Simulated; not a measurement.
Values are calculated unless marked as measured or tabulated.
Neutral bohrium inside a hard spherical wall (all orbitals vanish at R), configuration held at [Rn] 5f14 6d5 7s2 and not refilled when levels cross. Level of theory: scalar-relativistic Kohn-Sham, PBE, spin-polarised, spherical densities, point nucleus; open shells are filled with parallel spins first (spin-orbit coupling, left out, can overturn this in heavy ions) (a radial shooting solver on a logarithmic mesh with Libxc functionals). Eigenvalues in eV for spin up, with the zero of energy where the potential of the charges vanishes at infinity; a dash marks a level that is unbound or too diffuse for the functional's potential to be trusted. A positive occupied level is held by the wall or, in an anion where self-interaction has pushed it up, behind a barrier. The pressure on the wall is -dE/dV.

R (bohr)	E (hartree)	kinetic (hartree)	e(6p)	e(5f)	e(7s)	e(6d)	e(7p, empty)	e(7d, empty)	pressure (GPa)
free	-41569.2775	53656.060	-44.190	-35.904	-8.077	-5.260	-1.390	-	0
20	-41569.2775	53656.060	-44.190	-35.904	-8.077	-5.260	-1.390	-	< 0.0001
15	-41569.2775	53656.060	-44.190	-35.904	-8.077	-5.260	-1.386	1.312	< 0.0001
12	-41569.2774	53656.060	-44.188	-35.902	-8.076	-5.259	-1.359	1.926	0.000311
10	-41569.2773	53656.062	-44.172	-35.886	-8.064	-5.245	-1.264	2.815	0.00620
7	-41569.2672	53656.153	-43.770	-35.472	-7.745	-4.890	-0.267	6.948	0.642
4	-41568.6701	53659.291	-37.028	-28.084	0.008	1.670	14.092	35.775	130
3.5	-41567.9827	53662.391	-32.979	-23.415	6.724	6.352	25.241	53.436	387
3	-41566.3249	53669.604	-26.159	-15.470	20.716	15.143	47.058	84.731	1340
2.5	-41561.7479	53688.949	-12.626	-0.417	53.373	33.868	93.778	145.90	5690
1.5	-41480.9155	53988.619	140.60	119.63	420.63	238.86	541.24	658.25	280000

Cost: 11 timed runs behind this took 0.47 to 0.58 s of wall time each (median 0.54 s), on one thread (processor not recorded).
